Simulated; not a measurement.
The numbers below are computed, except where a source is named.
All-electron atom: Cm in [Rn] 5f7 6d1 7s2.

Code: a radial shooting solver on a logarithmic mesh with Libxc functionals. Model: scalar-relativistic Kohn-Sham, AM05, spin-polarised, spherical densities, finite nucleus; open shells are filled with parallel spins first (spin-orbit coupling, left out, can overturn this in heavy ions); Fermi nuclear charge, rms radius 5.8153 fm.

Energy parts (eV):
total: -848590.06
kinetic: 1015136.06
electron-nucleus: -2164041.78
Hartree: 313805.41
exchange-correlation: -13489.73

Orbitals (lengths in bohr, moments of r in powers of bohr; <r^-3> diverges for s and p1/2; r(90%) holds 90 % of the orbital's charge):
| orbital | occ. | eigenvalue (eV) | <r^4> | <r^-3> | r(90%) | <1/r> |
|---|---|---|---|---|---|---|
| 1s down | 1 | -128613.9 | 1.560e-07 | - | 0.0238 | 132.5 |
| 1s up | 1 | -128613.9 | 1.560e-07 | - | 0.0238 | 132.5 |
| 2s up | 1 | -24454.12 | 0.00002091 | - | 0.0841 | 31.27 |
| 2s down | 1 | -24454.07 | 0.00002090 | - | 0.0841 | 31.27 |
| 2p up | 3 | -20019.58 | 0.00001987 | 56990 | 0.0830 | 25.51 |
| 2p down | 3 | -20019.53 | 0.00001986 | 56990 | 0.0830 | 25.51 |
| 3s up | 1 | -6261.675 | 0.0007356 | - | 0.204 | 11.48 |
| 3s down | 1 | -6260.864 | 0.0007355 | - | 0.204 | 11.48 |
| 3p up | 3 | -5042.750 | 0.0009056 | 14050 | 0.215 | 9.875 |
| 3p down | 3 | -5041.903 | 0.0009054 | 14060 | 0.215 | 9.876 |
| 3d up | 5 | -4049.733 | 0.0007029 | 1501 | 0.203 | 9.116 |
| 3d down | 5 | -4049.047 | 0.0007027 | 1501 | 0.203 | 9.117 |
| 4s up | 1 | -1636.613 | 0.01454 | - | 0.428 | 5.029 |
| 4s down | 1 | -1636.022 | 0.01454 | - | 0.428 | 5.028 |
| 4p up | 3 | -1238.861 | 0.02062 | 3782 | 0.467 | 4.374 |
| 4p down | 3 | -1238.321 | 0.02061 | 3781 | 0.467 | 4.374 |
| 4d up | 5 | -861.5326 | 0.02556 | 371.4 | 0.495 | 3.951 |
| 4d down | 5 | -860.9347 | 0.02551 | 371.4 | 0.495 | 3.951 |
| 4f up | 7 | -470.2233 | 0.02745 | 84.55 | 0.505 | 3.613 |
| 4f down | 7 | -469.3710 | 0.02733 | 84.56 | 0.504 | 3.613 |
| 5s up | 1 | -373.9800 | 0.2479 | - | 0.865 | 2.302 |
| 5s down | 1 | -371.3374 | 0.2454 | - | 0.863 | 2.309 |
| 5p up | 3 | -248.2425 | 0.4138 | 941.2 | 0.985 | 1.973 |
| 5p down | 3 | -244.9133 | 0.4090 | 950.0 | 0.982 | 1.980 |
| 5d up | 5 | -122.1712 | 0.8162 | 76.60 | 1.17 | 1.649 |
| 5d down | 5 | -118.2079 | 0.8091 | 77.52 | 1.17 | 1.657 |
| 6s up | 1 | -57.3072 | 5.780 | - | 1.90 | 0.9887 |
| 6s down | 1 | -53.3455 | 6.050 | - | 1.92 | 0.9777 |
| 6p up | 3 | -27.0307 | 14.94 | 151.9 | 2.42 | 0.7757 |
| 6p down | 3 | -23.9695 | 16.45 | 143.0 | 2.47 | 0.7584 |
| 5f up | 7 | -8.1674 | 7.378 | 8.599 | 1.95 | 1.097 |
| 7s up | 1 | -4.7659 | 393.2 | - | 5.49 | 0.3348 |
| 5f down | 0 | -4.1519 | 10.91 | 8.316 | 2.07 | 1.073 |
| 7s down | 1 | -3.9527 | 521.0 | - | 5.89 | 0.3130 |
| 6d up | 1 | -2.4478 | 257.1 | 4.516 | 4.86 | 0.4317 |
| 6d down | 0 | -1.1866 | 641.2 | 3.150 | 6.02 | 0.3728 |
| 7p up | 0 | -1.1382 | 2764 | 8.655 | 8.90 | 0.2140 |
| 7p down | 0 | -0.8822 | 4082 | 6.595 | 9.80 | 0.1951 |

The highest occupied level is 6d up at -2.448 eV. The configuration is held as typed, so some empty levels lie below it. The density falls to 0.001 e/bohr^3 at r = 5.20 bohr. The spin density at the nucleus is 12.07 e/bohr^3 (1s 0.10, 2s -4.43, 3s -20.23, 4s 15.81, 5s -77.80, 6s 61.45, 7s 37.17). Spin moment in Bohr magnetons: 8. For comparison, the ionisation energy in NIST's Atomic Spectra Database is 5.992 eV (measured). In exact Kohn-Sham theory the highest level is minus the ionisation energy, but local and semilocal functionals leave it too shallow, through self-interaction and a potential that decays too fast; potentials with the right tail come closer.

The calculation behind this took 0.41 s of wall time on one thread (processor not recorded).
